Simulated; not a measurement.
The input:
Input:
```yaml
crystal:
  periodic: [false, false, false]
  atoms:
    - {symbol: C, position_ang: [-0.01109338, -0.01005188, 0.65819826]}
    - {symbol: Cl, position_ang: [0.00076126, 1.66832402, -0.05198398]}
    - {symbol: Cl, position_ang: [2.61046350, -1.49007812, -0.64504528]}
    - {symbol: Cl, position_ang: [-1.44217306, -0.83248762, -0.11449536]}
basis:
  gaussian:
    orbitals: def2-SVP
hamiltonian:
  xc: b3lyp
total_charge: -1
scf: {lower_state_search: standard}
magnetization: {spin_polarized: true}
```

Q: What does this run give for the <S^2>, total energy, number of basis functions?

A: 
```json
{
  "<S^2>": "0.177",
  "total_energy": "-1418.2201 Eh",
  "number_of_basis_functions": "68"
}
```

This is CCl3- with one C–Cl bond stretched to 1.8 times its length in the GFN2 geometry. The run ends on a broken-symmetry singlet, so <S^2> isn't zero; the spin-restricted solution lies slightly higher.

A gas-phase anion may not be bound at this level; its values then depend on the basis.
